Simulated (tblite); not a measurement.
Species: C₅H₄F₃OPS.
Numbering: `[CH3:1][O:2][c:3]1[cH:4][s:5][c:6]([C:7]([F:8])([F:9])[F:10])[p:11]1` (hydrogens: H12, H13, H14 on C1; H15 on C4)

A start from a force field or distance geometry was refined with GFN2-xTB geometry optimisation, gas phase (tblite 0.8.0). Values at the start:

```csv
coordinate,start
C1–O2,1.412 Å
C1–H12,1.095 Å
O2–C3,1.377 Å
C3–C4,1.377 Å
C3–P11,1.831 Å
C4–S5,1.724 Å
C4–H15,1.079 Å
S5–C6,1.727 Å
C6–C7,1.499 Å
C6–P11,1.841 Å
C7–F8,1.367 Å
O2–C3–C4,115.3°
O2–C3–P11,126.4°
C3–P11–C6,89.5°
C4–C3–P11,118.3°
C4–S5–C6,95.1°
S5–C6–P11,118.7°
C6–C7–F8,111.9°
C6–C7–F9,113.8°
```

**Question.** How do these coordinates change at the GFN2-xTB level?

**Answer.** 
```json
{"coordinate": "C6–P11", "GFN2-xTB (Å or °)": "1.715", "change": "-0.126"}
{"coordinate": "C3–P11", "GFN2-xTB (Å or °)": "1.790", "change": "-0.041"}
{"coordinate": "O2–C3", "GFN2-xTB (Å or °)": "1.351", "change": "-0.026"}
{"coordinate": "C7–F8", "GFN2-xTB (Å or °)": "1.347", "change": "-0.020"}
{"coordinate": "C4–S5", "GFN2-xTB (Å or °)": "1.706", "change": "-0.018"}
{"coordinate": "C6–C7", "GFN2-xTB (Å or °)": "1.482", "change": "-0.017"}
{"coordinate": "C3–C4", "GFN2-xTB (Å or °)": "1.366", "change": "-0.011"}
{"coordinate": "S5–C6", "GFN2-xTB (Å or °)": "1.722", "change": "-0.005"}
{"coordinate": "C4–H15", "GFN2-xTB (Å or °)": "1.074", "change": "-0.005"}
{"coordinate": "C1–O2", "GFN2-xTB (Å or °)": "1.407", "change": "-0.005"}
{"coordinate": "C1–H12", "GFN2-xTB (Å or °)": "1.096", "change": "+0.001"}
{"coordinate": "O2–C3–C4", "GFN2-xTB (Å or °)": "119.2", "change": "+3.9"}
{"coordinate": "C6–C7–F9", "GFN2-xTB (Å or °)": "110.9", "change": "-2.9"}
{"coordinate": "O2–C3–P11", "GFN2-xTB (Å or °)": "123.8", "change": "-2.6"}
{"coordinate": "C3–P11–C6", "GFN2-xTB (Å or °)": "91.7", "change": "+2.2"}
{"coordinate": "C6–C7–F8", "GFN2-xTB (Å or °)": "113.5", "change": "+1.6"}
{"coordinate": "C4–C3–P11", "GFN2-xTB (Å or °)": "117.0", "change": "-1.3"}
{"coordinate": "C4–S5–C6", "GFN2-xTB (Å or °)": "94.1", "change": "-1.0"}
{"coordinate": "S5–C6–P11", "GFN2-xTB (Å or °)": "119.6", "change": "+0.9"}
```

The energy falls by 32.6 kJ/mol over 30 L-BFGS steps, the largest force on an atom goes from 3.11 to 0.009 eV/Å, and the atoms move by 0.128 Å rms after alignment. The bond that changes most is C6–P11 (ends: substituted aromatic carbon; phosphorus bonded to 2 C), which shortens by 0.126 Å. Bonds longer at the end by more than 0.005 Å: 0 of 15; shorter: 9. Rotational constants go from 1676, 515.3, 425.1 to 1686, 548.0, 446.7 MHz.

Hardware: an Arm Neoverse V1 with one thread, shared host. Cost: 0.27 s.

Its GFN2-xTB frequencies are all real (lowest 21 cm⁻¹). One conformer, not necessarily the lowest.

Conformer computed: `[CH3:1][O:2][c:3]1[cH:4][s:5][c:6]([C:7]([F:8])([F:9])[F:10])[p:11]1`: C1–O2–C3–C4 180°, S5–C6–C7–F8 -60°.
